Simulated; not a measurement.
# Abstraction of Cl: C2H2Cl2Si + GaHCl → C2H2ClSi + GaHCl2

Gas-phase species: C2H2Cl2Si `C#C[SiH](Cl)Cl`, singlet; GaHCl `[Cl][GaH]`, doublet; C2H2ClSi `C#C[SiH]Cl`, doublet; GaHCl2 `[Cl][GaH][Cl]`, singlet. A radical takes Cl: the energy is the difference in strength between the Si–Cl bond broken and the Ga–Cl bond made.

Shapes, held fixed at every level: PBE0-D4/def2-TZVP. Programs: an electronic-structure code. The zero-point and thermal change to 298 K, harmonic and unscaled (PBE0-D4/def2-TZVP), is 0.0 kJ/mol.

```json
{"level": "PBE-D4/def2-TZVPP", "kind": "GGA", "ΔH(298 K) (kJ/mol)": "+24.7", "less CCSD(T)/def2-TZVPP": "+1.0"}
{"level": "B3LYP-D4/def2-TZVPP", "kind": "global hybrid", "ΔH(298 K) (kJ/mol)": "+29.5", "less CCSD(T)/def2-TZVPP": "+5.8"}
{"level": "r2SCAN0-D4/def2-TZVPP", "kind": "global hybrid", "ΔH(298 K) (kJ/mol)": "+22.6", "less CCSD(T)/def2-TZVPP": "-1.1"}
{"level": "B2PLYP/def2-TZVPP", "kind": "double hybrid", "ΔH(298 K) (kJ/mol)": "+27.4", "less CCSD(T)/def2-TZVPP": "+3.7"}
{"level": "CCSD(T)/def2-SVP", "kind": "coupled cluster or CI", "ΔH(298 K) (kJ/mol)": "+11.3", "less CCSD(T)/def2-TZVPP": "-12.4"}
{"level": "CCSD/def2-SVP", "kind": "coupled cluster or CI", "ΔH(298 K) (kJ/mol)": "+11.0", "less CCSD(T)/def2-TZVPP": "-12.7"}
{"level": "CCSD(T)/def2-TZVPP", "kind": "coupled cluster or CI", "ΔH(298 K) (kJ/mol)": "+23.7", "less CCSD(T)/def2-TZVPP": "0.0"}
```

The highest level, CCSD(T)/def2-TZVPP, gives ΔH(298 K) = +23.7 kJ/mol; the levels span +11.0 to +29.5. The column of differences is taken from that level and isn't an error. No measured value is set beside it here. Spin contamination: C2H2ClSi (⟨S²⟩ up to 0.83). Open shells run unrestricted. Relativity is left out for Ga. Outer-core shells of Ga are correlated, in sets that cover them unevenly.

Timing: 28 timed runs behind this (inputs of 3 to 7 atoms) took 1.8 s to 4.8 min of wall time each (median 10 s), on 2 threads (processor not recorded). Among them: PBE-D4/def2-TZVPP single point (4 runs), 1.8 to 6 s each; B3LYP-D4/def2-TZVPP single point (4 runs), 3.2 to 13 s each; r2SCAN0-D4/def2-TZVPP single point (4 runs), 5 to 16 s each; PBE0-D4/def2-TZVP vibrational analysis (4 runs), 29 s to 4.8 min each. The times give a sense of scale, and aren't a controlled comparison. The program was a development build.
